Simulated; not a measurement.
Someone proposes this structure and relaxes it. GeH5Si (intended: SMILES [SiH2][GeH3]), positions of Si1 and Ge2 exchanged.

```xyz
7

Si    -0.9016     0.0783     0.0515
Ge     1.3860    -0.1425     0.3501
H      2.1642     0.9747    -0.1870
H      1.9492    -1.3751    -0.2014
H     -1.7081    -0.2934     1.2663
H     -1.3433     1.4847    -0.2367
H     -1.5463    -0.7266    -1.0430
```
Charge 0, spin multiplicity 2.

Calculation: r2SCAN0/def2-TZVP, unrestricted.

After 15 energy evaluations the energy has fallen by 4.70 kcal/mol and it keeps the bonding that the shown geometry already has, SMILES [SiH3][GeH2], which is not the intended one. The end point (Cs): minimum.

Final geometry:
Distances (Å): Si1–Ge2 2.359, Si1–H5 1.479, Si1–H6 1.479, Si1–H7 1.482, Ge2–H3 1.532, Ge2–H4 1.532; angles (°): Ge2–Si1–H5 108.8, Ge2–Si1–H6 108.8, Ge2–Si1–H7 112.5, H5–Si1–H6 109.3, H5–Si1–H7 108.7, H6–Si1–H7 108.7, Si1–Ge2–H3 115.1, Si1–Ge2–H4 115.1, H3–Ge2–H4 109.7.

The intended structure (SMILES [SiH2][GeH3]) lies 6.01 kcal/mol higher at this level. At the end point <S²> = 0.76. Bonds are judged by distance (1.2 times the sum of covalent radii, 1.32 for bridging hydrogen, 1.5 where pieces are held stiffly; atoms across a flat four-ring of two O, N, S or halogen bridges, and doubly bridged s-block atoms, are not joined).
